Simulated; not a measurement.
Cl IV, 14 electrons, occupied as [Ne] 3s2 3p2. All-electron calculation, scalar-relativistic Kohn-Sham, r2SCAN, spin-unpolarised, spherical densities, finite nucleus; meta-GGA in the generalised Kohn-Sham scheme; Fermi nuclear charge, rms radius 3.3654 fm. Program: a radial shooting solver on a logarithmic mesh with Libxc functionals.

Radial electron density D(r) = 4 pi r^2 rho(r):

```
   r/bohr * D(r) (the largest magnitude, 19.7, reaches the edge; | marks zero)
  0.01239 |           *
  0.01613 |                *
    0.021 |                        *
  0.02713 |                                 *
  0.03533 |                                          *
  0.04563 |                                                  *
  0.05942 |                                                      *
  0.07737 |                                                    *
  0.09995 |                                             *
   0.1301 |                                     *
   0.1681 |                                     *
   0.2189 |                                            *
    0.285 |                                                    *
   0.3682 |                                                   *
   0.4794 |                                    *
   0.6193 |                   *
   0.8064 |         *
     1.05 |        *
    1.356 |        *
    1.766 |     *
    2.282 | *
    2.971 *
    3.869 *
    4.997 *
```

D(r) has 3 maxima, at r = 0.0618, 0.314, 1.20 bohr, and minima at 0.152, 0.939 bohr, inside which lie 2.17, 10.42 electrons.

Time and hardware: the run behind this took 0.09 s (wall time) on one thread (processor not recorded).
